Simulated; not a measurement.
Consider the redistribution: `N[Si](N)(Cl)Cl` + `C[CH2][InH][NH2]` → `N[SiH](N)Cl` + `C[CH2][In]([NH2])[Cl]`.

Program: an electronic-structure code. Geometries: PBE0-D4/def2-TZVP. ΔE: electronic, gas phase. CCSD(T)/CBS adds triple-zeta CCSD(T) − MP2 to the extrapolated MP2 energy (def2 sets, frozen cores). Functionals use def2-TZVPP. B3LYP here is the variant with VWN-RPA as its local correlation; programs differ in this. def2 core potentials past Kr. For In outer-core shells are correlated without core-valence functions, which leaves a few kJ/mol of doubt a bond. One conformer a species, not always the lowest.

| level | ΔE (kcal/mol) |
| --- | --- |
| B2PLYP | -7.5 |
| B3LYP | -8.0 |
| MP2/def2-TZVPP | -6.5 |
| MP2/def2-QZVPP | -6.8 |

Question: What does CCSD(T)/CBS give? (Best estimate.)

Answer: Computed: -7.1 kcal/mol. The listed levels differ from it by -0.4, -0.9, 0.6, 0.3 kcal/mol.

Largest T1 diagnostic among the species: 0.014.

In def2-TZVPP, CCSD(T) changes the Hartree–Fock value by +3.6 kcal/mol (the triples alone add +0.3 kcal/mol) and MP2 changes it by +3.6 kcal/mol. The D4 term adds +1.6 kcal/mol with B3LYP and +0.8 kcal/mol with PBE0; it sums over pairs of atoms, weighted by their polarisabilities, and B3LYP, whose exchange is more repulsive, gets the larger term.

CCSD(T)/CBS has its own doubt, a few kJ/mol and more with outer-core shells, so smaller differences from it don't rank the levels.

Wall-clock times of runs on species here (9 to 12 atoms): PBE0-D4/def2-TZVPP single point (4 runs), 1.6 to 23 s each on 2 to 4 threads, plus one NVIDIA H100 GPU for one of the runs; PBE0-D4/def2-TZVP vibrational analysis (3 runs), 89 s to 4.5 min each on 2 to 4 threads. They ran on various AMD EPYC and Intel Xeon processors (where recorded). Some hosts and some GPUs were shared, so the times are rough. The program was a development build.
